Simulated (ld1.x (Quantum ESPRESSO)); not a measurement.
**Scattering properties, PAW potential for Pu**

ld1.x (Quantum ESPRESSO) 7.5 input, shortened:

```
&input
   title='Pu', zed=94., rel=1, dft='PBESOL', iswitch=3,
   config='[Rn] 5f6 6d0 7s1.5 7p0.5'
 /
 &inputp
   pseudotype=3, lpaw=.true., tm=.true., lloc=-1, rcloc=3.15,
   nlcc=.true., new_core_ps=.true., rcore=1.05,
   which_augfun='PSQ', rmatch_augfun_nc=.true.
 /
8
6S  1  0   2.00   0.00  2.00  2.40  0.0
7S  2  0   1.50   0.00  2.00  2.40  0.0
6P  2  1   6.00   0.00  2.30  2.55  0.0
7P  3  1   0.50   0.00  2.30  2.55  0.0
6D  3  2   0.00   0.00  2.55  3.30  0.0
6D  3  2   0.00   0.35  2.55  3.30  0.0
5F  4  3   6.00   0.00  0.80  1.05  0.0
5F  4  3   0.00   1.40  0.80  1.05  0.0
 &test
   configts(1)='5f6 6s2 6p6 6d0 7s1.5 7p0.5'
 /
```

The phase is arctan(r·u′/u) with u = r·R(r), unwrapped; energies in Ry, scanned from -6 to 5 Ry. A pole is an energy at which the radial function vanishes at the test radius. The pseudo phase is shifted by a multiple of π to meet the all-electron one at the reference energy, and phase errors are pseudo minus all-electron; the curves can meet again beyond the range given. Levels narrower than the energy grid can be missing from the lists of poles.

Q: For each channel, where are the poles, and over which energies does the pseudopotential scatter like the atom?

A:

```json
{"channel": "s", "radius (bohr)": "3.58", "reference energy (Ry)": "-0.32", "poles, all-electron": "-3.66, 0.99", "poles, pseudo": "-3.66, 0.97, 4.72", "unbroken range about the reference energy with phases within 0.05 rad": "below 2.4", "phase error 1 Ry above the reference energy (rad)": "-0.002"}
{"channel": "p", "radius (bohr)": "3.58", "reference energy (Ry)": "-0.10", "poles, all-electron": "-1.65, 2.26", "poles, pseudo": "-1.65, 2.21", "unbroken range about the reference energy with phases within 0.05 rad": "below 3.5", "phase error 1 Ry above the reference energy (rad)": "-0.003"}
{"channel": "d", "radius (bohr)": "3.58", "reference energy (Ry)": "-0.14", "poles, all-electron": "0.38, 4.26", "poles, pseudo": "0.38, 3.71", "unbroken range about the reference energy with phases within 0.05 rad": "below 1.7", "phase error 1 Ry above the reference energy (rad)": "+0.001"}
{"channel": "f", "radius (bohr)": "3.58", "reference energy (Ry)": "-0.20", "poles, all-electron": "-0.16, 2.66", "poles, pseudo": "-0.16, 2.66", "unbroken range about the reference energy with phases within 0.05 rad": "below 4.2", "phase error 1 Ry above the reference energy (rad)": "+0.000"}
```

Phases in the p channel:

| E (Ry) | all-electron | pseudo |
| --- | --- | --- |
| -6.00 | 1.451 | 1.451 |
| -5.74 | 1.448 | 1.448 |
| -5.48 | 1.445 | 1.445 |
| -5.22 | 1.442 | 1.442 |
| -4.96 | 1.438 | 1.438 |
| -4.70 | 1.434 | 1.434 |
| -4.44 | 1.429 | 1.429 |
| -4.18 | 1.424 | 1.424 |
| -3.92 | 1.418 | 1.418 |
| -3.66 | 1.411 | 1.411 |
| -3.40 | 1.404 | 1.404 |
| -3.14 | 1.394 | 1.394 |
| -2.88 | 1.383 | 1.383 |
| -2.62 | 1.368 | 1.368 |
| -2.36 | 1.346 | 1.346 |
| -2.10 | 1.303 | 1.302 |
| -1.84 | 1.065 | 1.065 |
| -1.58 | -1.656 | -1.656 |
| -1.32 | -1.760 | -1.760 |
| -1.06 | -1.810 | -1.810 |
| -0.80 | -1.858 | -1.858 |
| -0.54 | -1.921 | -1.921 |
| -0.28 | -2.018 | -2.018 |
| -0.02 | -2.197 | -2.197 |
| 0.24 | -2.609 | -2.609 |
| 0.50 | -3.474 | -3.477 |
| 0.76 | -4.124 | -4.127 |
| 1.02 | -4.392 | -4.395 |
| 1.28 | -4.521 | -4.524 |
| 1.54 | -4.597 | -4.601 |
| 1.80 | -4.649 | -4.653 |
| 2.06 | -4.688 | -4.693 |
| 2.32 | -4.719 | -4.726 |
| 2.58 | -4.748 | -4.757 |
| 2.84 | -4.775 | -4.789 |
| 3.10 | -4.803 | -4.825 |
| 3.36 | -4.835 | -4.872 |
| 3.62 | -4.875 | -4.945 |
| 3.88 | -4.929 | -5.089 |
| 4.14 | -5.014 | -5.540 |
| 4.40 | -5.176 | -6.934 |
| 4.66 | -5.587 | -7.496 |
| 4.92 | -6.607 | -7.659 |

Run time: the calculation behind this took 2.4 s of wall time on one thread (processor not recorded).
